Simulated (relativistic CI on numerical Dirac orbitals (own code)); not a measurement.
Lr LV: computed level list

Method of calculation: Dirac-Coulomb-Breit CI, orbitals from a KLI potential per configuration, a model potential for QED, unscaled Slater integrals (own radial code, finite nucleus).

Configuration list (outside the closed core [Ar] 3d10): 4s2.4p6.4d10.4f3, 4s2.4p6.4d9.4f4, 4s2.4p5.4d10.4f4, 4s2.4p6.4d10.4f2.5s, 4s2.4p6.4d10.4f2.5p, 4s2.4p4.4d10.4f5, 4s2.4p6.4d10.4f.5s2, 4s.4p6.4d10.4f4, 4s2.4p6.4d9.4f3.5s, 4s2.4p6.4d10.4f.5s.5p, 4s2.4p6.4d10.4f2.5d, 4s2.4p6.4d9.4f2.5s2, 4s2.4p6.4d10.4f.5p2, 4s2.4p6.4d10.4f.5s.5d, 4s2.4p6.4d9.4f3.5p, 4s2.4p6.4d10.4f2.5f, 4p6.4d10.4f5, 4s2.4p6.4d10.4f2.5g, 4s2.4p6.4d10.4f.5p.5d, 4s2.4p6.4d10.4f2.6s, 4s2.4p5.4d10.4f3.5s, 4s2.4p5.4d10.4f2.5s2, 4s2.4p6.4d10.4f.5d2, 4s2.4p6.4d10.4f2.6p, 4s2.4p6.4d10.4f2.6d, 4s2.4p6.4d10.4f2.6g, 4s.4p6.4d10.4f2.5s2, 4s2.4p6.4d10.4f2.7s, 4p6.4d10.4f4.5s. Levels of other configurations are missing.

The lowest level is 4s2.4p6.4d10.4f3 4I°_9/2, with 58 % of that term; Hund's rules for 4s2.4p6.4d10.4f3 give 4I° with J = 9/2, in agreement.

| No. | Configuration | Term | J | E (eV) | % | Next component (%) | jj configuration (%) |
| --- | --- | --- | --- | --- | --- | --- | --- |
| 1 | 4s2.4p6.4d10.4f3 | 4I° | 9/2 | 0.000 | 58 | 34 2H° | 4f5/2^3 (98) |
| 2 | 4s2.4p6.4d10.4f3 | 2D° | 3/2 | 9.272 | 44 | 32 4F° | 4f5/2^3 (98) |
| 3 | 4s2.4p6.4d10.4f3 | 4G° | 5/2 | 15.196 | 41 | 37 2F° | 4f5/2^3 (97) |
| 4 | 4s2.4p6.4d10.4f3 | 4I° | 11/2 | 25.723 | 86 | 13 2H° | 4f5/2^2 4f7/2 (99) |
| 5 | 4s2.4p6.4d10.4f3 | 2G° | 9/2 | 30.443 | 35 | 31 4I° | 4f5/2^2 4f7/2 (98) |
| 6 | 4s2.4p6.4d10.4f3 | 2K° | 13/2 | 33.666 | 57 | 31 4I° | 4f5/2^2 4f7/2 (95) |
| 7 | 4s2.4p6.4d10.4f3 | 4F° | 5/2 | 34.051 | 64 | 21 2D° | 4f5/2^2 4f7/2 (99) |
| 8 | 4s2.4p6.4d10.4f3 | 4S° | 3/2 | 34.422 | 36 | 32 4F° | 4f5/2^2 4f7/2 (99) |
| 9 | 4s2.4p6.4d10.4f3 | 2G° | 7/2 | 34.435 | 54 | 23 4F° | 4f5/2^2 4f7/2 (99) |
| 10 | 4s2.4p6.4d10.4f3 | 2L° | 15/2 | 37.903 | 48 | 41 2K° | 4f5/2^2 4f7/2 (96) |
| 11 | 4s2.4p6.4d10.4f3 | 4G° | 7/2 | 38.732 | 59 | 20 4F° | 4f5/2^2 4f7/2 (97) |
| 12 | 4s2.4p6.4d10.4f3 | 4D° | 1/2 | 41.456 | 64 | 36 2P° | 4f5/2^2 4f7/2 (99) |
| 13 | 4s2.4p6.4d10.4f3 | 4D° | 5/2 | 41.457 | 38 | 31 2D° | 4f5/2^2 4f7/2 (98) |
| 14 | 4s2.4p6.4d10.4f3 | 4D° | 3/2 | 41.586 | 43 | 37 2D° | 4f5/2^2 4f7/2 (97) |
| 15 | 4s2.4p6.4d10.4f3 | 2I° | 11/2 | 41.707 | 44 | 42 2H° | 4f5/2^2 4f7/2 (98) |
| 16 | 4s2.4p6.4d10.4f3 | 2H° | 9/2 | 45.106 | 38 | 28 2G° | 4f5/2^2 4f7/2 (91) |
| 17 | 4s2.4p6.4d10.4f3 | 4I° | 13/2 | 55.163 | 68 | 29 2K° | 4f5/2 4f7/2^2 (96) |
| 18 | 4s2.4p6.4d10.4f3 | 4D° | 7/2 | 58.671 | 41 | 30 2F° | 4f5/2^2 4f7/2 (74) |
| 19 | 4s2.4p6.4d10.4f3 | 2H° | 9/2 | 59.949 | 41 | 34 4F° | 4f5/2 4f7/2^2 (98) |
| 20 | 4s2.4p6.4d10.4f3 | 4I° | 15/2 | 61.046 | 49 | 41 2L° | 4f5/2 4f7/2^2 (91) |
| 21 | 4s2.4p6.4d10.4f3 | 2H° | 11/2 | 61.325 | 67 | 17 4G° | 4f5/2 4f7/2^2 (96) |
| 22 | 4s2.4p6.4d10.4f3 | 4F° | 7/2 | 61.797 | 41 | 40 2G° | 4f5/2 4f7/2^2 (91) |
| 23 | 4s2.4p6.4d10.4f3 | 4S° | 3/2 | 62.995 | 40 | 30 2D° | 4f5/2 4f7/2^2 (98) |
| 24 | 4s2.4p6.4d10.4f3 | 2D° | 5/2 | 65.720 | 68 | 22 4F° | 4f5/2 4f7/2^2 (98) |
| 25 | 4s2.4p6.4d10.4f3 | 4G° | 9/2 | 66.050 | 47 | 33 2H° | 4f5/2 4f7/2^2 (96) |
| 26 | 4s2.4p6.4d10.4f3 | 2I° | 11/2 | 68.120 | 38 | 35 4G° | 4f5/2 4f7/2^2 (98) |
| 27 | 4s2.4p6.4d10.4f3 | 2P° | 1/2 | 68.163 | 64 | 36 4D° | 4f5/2 4f7/2^2 (99) |
| 28 | 4s2.4p6.4d10.4f3 | 2I° | 13/2 | 68.814 | 85 | 14 2K° | 4f5/2 4f7/2^2 (99) |
| 29 | 4s2.4p6.4d10.4f3 | 2L° | 17/2 | 69.843 | 100 |  | 4f5/2 4f7/2^2 (100) |
| 30 | 4s2.4p6.4d10.4f3 | 2D° | 3/2 | 70.864 | 46 | 41 4D° | 4f5/2 4f7/2^2 (98) |
| 31 | 4s2.4p6.4d10.4f3 | 2F° | 5/2 | 72.492 | 48 | 30 4D° | 4f5/2 4f7/2^2 (99) |
| 32 | 4s2.4p6.4d10.4f3 | 2F° | 7/2 | 75.338 | 35 | 33 4D° | 4f5/2 4f7/2^2 (83) |
| 33 | 4s2.4p6.4d10.4f3 | 2G° | 9/2 | 77.985 | 74 | 19 2H° | 4f5/2 4f7/2^2 (92) |
| 34 | 4s2.4p6.4d10.4f3 | 2F° | 7/2 | 81.132 | 49 | 40 2G° | 4f5/2 4f7/2^2 (93) |
| 35 | 4s2.4p6.4d10.4f3 | 2K° | 15/2 | 86.731 | 49 | 39 4I° | 4f7/2^3 (95) |
| 36 | 4s2.4p6.4d10.4f3 | 2G° | 9/2 | 90.974 | 50 | 26 4F° | 4f7/2^3 (95) |
| 37 | 4s2.4p6.4d10.4f3 | 2F° | 5/2 | 91.007 | 52 | 37 2D° | 4f5/2 4f7/2^2 (76) |
| 38 | 4s2.4p6.4d10.4f3 | 2H° | 11/2 | 94.221 | 51 | 34 4G° | 4f7/2^3 (97) |
| 39 | 4s2.4p6.4d10.4f3 | 2D° | 3/2 | 94.675 | 44 | 38 2P° | 4f7/2^3 (99) |
| 40 | 4s2.4p6.4d10.4f3 | 2F° | 5/2 | 106.344 | 61 | 27 2D° | 4f7/2^3 (75) |
| 41 | 4s2.4p6.4d10.4f3 | 2F° | 7/2 | 110.311 | 63 | 21 2G° | 4f7/2^3 (92) |
| 42 | 4d9.4f4(3H) | 4H | 9/2 | 354.604 | 21 | 14 2H | 4d5/2^5 4f5/2^4 (95) |
| 43 | 4d9.4f4(3H) | 4H | 7/2 | 357.008 | 21 | 19 4G | 4d5/2^5 4f5/2^4 (91) |
| 44 | 4d9.4f4(3H) | 4I | 11/2 | 359.790 | 20 | 17 2I | 4d5/2^5 4f5/2^4 (94) |
| 45 | 4d9.4f4(3H) | 4G | 5/2 | 360.379 | 23 | 21 6H | 4d5/2^5 4f5/2^4 (91) |
| 46 | 4d9.4f4(5I) | 6G | 3/2 | 361.789 | 36 | 31 4F | 4d5/2^5 4f5/2^4 (91) |
| 47 | 4d9.4f4(3F) | 4P | 1/2 | 363.016 | 36 | 20 4D | 4d5/2^5 4f5/2^4 (95) |
| 48 | 4d9.4f4(3F) | 4D | 3/2 | 364.652 | 18 | 18 4F | 4d5/2^5 4f5/2^4 (91) |
| 49 | 4d9.4f4(3H) | 2K | 13/2 | 364.994 | 20 | 20 4L | 4d5/2^5 4f5/2^4 (94) |
| 50 | 4d9.4f4(3F) | 4D | 5/2 | 365.933 | 17 | 16 4F | 4d5/2^5 4f5/2^4 (94) |
| 51 | 4s2.4p6.4d9.4f4 | 4H | 9/2 | 368.591 | 17 | 17 2G | 4d5/2^5 4f5/2^4 (93) |
| 52 | 4d9.4f4(3F) | 4G | 7/2 | 372.817 | 16 | 16 2F | 4d5/2^5 4f5/2^4 (93) |
| 53 | 4d9.4f4(5I) | 6I | 11/2 | 377.463 | 26 | 22 4H | 4d5/2^5 4f5/2^3 4f7/2 (93) |
| 54 | 4d9.4f4(5I) | 6H | 9/2 | 380.721 | 20 | 17 4F | 4d5/2^5 4f5/2^3 4f7/2 (91) |
| 55 | 4d9.4f4(5I) | 6K | 13/2 | 380.957 | 25 | 22 6I | 4d5/2^5 4f5/2^3 4f7/2 (92) |
| 56 | 4d9.4f4(5I) | 4I | 9/2 | 382.071 | 31 | 15 2H | 4d5/2^5 4f5/2^3 4f7/2 (96) |
| 57 | 4d9.4f4(5F) | 6P | 3/2 | 382.803 | 30 | 24 6D | 4d5/2^5 4f5/2^3 4f7/2 (94) |
| 58 | 4d9.4f4(3F) | 4F | 7/2 | 383.147 | 20 | 20 6F | 4d5/2^5 4f5/2^3 4f7/2 (92) |
| 59 | 4d9.4f4(5G) | 6F | 5/2 | 383.354 | 26 | 18 6D | 4d5/2^5 4f5/2^3 4f7/2 (94) |
| 60 | 4d9.4f4(3H) | 4K | 15/2 | 384.179 | 22 | 19 6L | 4d5/2^5 4f5/2^3 4f7/2 (93) |
| 61 | 4d9.4f4(5I) | 4H | 7/2 | 384.619 | 24 | 21 6G | 4d5/2^5 4f5/2^3 4f7/2 (94) |
| 62 | 4d9.4f4(5I) | 4G | 5/2 | 384.729 | 21 | 21 6H | 4d5/2^5 4f5/2^3 4f7/2 (80) |
| 63 | 4s2.4p6.4d9.4f4 | 2I | 13/2 | 385.913 | 19 | 18 4I | 4d5/2^5 4f5/2^3 4f7/2 (94) |
| 64 | 4d9.4f4(5I) | 4K | 11/2 | 386.027 | 36 | 12 2I | 4d5/2^5 4f5/2^3 4f7/2 (96) |
| 65 | 4d9.4f4(3P) | 4D | 5/2 | 386.414 | 16 | 13 4F | 4d5/2^5 4f5/2^4 (69) |
| 66 | 4d9.4f4(3K) | 4H | 7/2 | 386.613 | 33 | 20 2G | 4d5/2^5 4f5/2^3 4f7/2 (94) |
| 67 | 4d9.4f4(3K) | 4L | 17/2 | 386.944 | 25 | 19 4M | 4d5/2^5 4f5/2^3 4f7/2 (94) |
| 68 | 4d9.4f4(3K) | 4M | 19/2 | 387.422 | 25 | 19 2M | 4d5/2^5 4f5/2^3 4f7/2 (97) |
| 69 | 4d9.4f4(1L) | 2N | 21/2 | 387.823 | 31 | 20 4M | 4d5/2^5 4f5/2^3 4f7/2 (98) |
| 70 | 4d9.4f4(5I) | 6G | 5/2 | 388.140 | 32 | 15 2F | 4d5/2^5 4f5/2^3 4f7/2 (87) |

Energies count from the lowest computed level; ° marks odd parity. Percentages are summed over parent terms; the parents shown are those of the largest component, closed shells are left out there. Filled j subshells are mostly left out of the jj labels.

The mean weight of the leading LS term, summed over parents, in these 70 levels is 41 %, and that of the leading jj configuration (from the same eigenvectors) 94 %, so jj coupling describes them better and the LS labels are nominal.

At this charge energies of transitions that change n are usually good to better than 1 %, and those within a shell (Δn = 0) to a few per cent.

LS names give the leading component of a level, which can be under half, so a name can repeat, a term be missing and a line seem to break the LS rules.

Timing: the run behind this needed 13 s on one thread (processor not recorded).
